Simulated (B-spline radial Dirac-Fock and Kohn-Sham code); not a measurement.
**K-line shifts caused by a second vacancy in Am⁵⁺**

System: americium as Am⁵⁺ in the configuration [Rn] 5f4.

The computed values come from an atomic code on a B-spline grid: Dirac-Fock energy differences between relaxed states, corrected for Breit and QED terms. Each two-hole energy is an average over J within one jj subconfiguration, not an observable level; in light atoms, where LS coupling holds, the j-resolved values are not observed lines, and for a K spectator the Kα1 hypersatellite is nearly forbidden. The model has no electron correlation.

Lines without a spectator: Kα2 (K-L2) 102018.4 eV, Kα1 (K-L3) 106458.8 eV, Kβ3 (K-M2) 119218.2 eV, Kβ1 (K-M3) 120258.6 eV. Shifts in eV with one spectator hole (a dash: not computed, or left out as unreliable):

```csv
spectator hole,Kα2,Kα1,Kβ3,Kβ1
K (1s),+1485.9,+1687.2,+1951.5,+2000.2
L2 (2p1/2),+213.9,+315.3,–,+534.0
L3 (2p3/2),+113.9,+142.8,+319.3,–
M2 (3p1/2),–,+54.9,+91.2,+109.7
M3 (3p3/2),+19.63,–,+61.1,+65.0
M4 (3d3/2),+5.37,+3.28,–,–
M5 (3d5/2),-1.13,+4.92,–,–
```
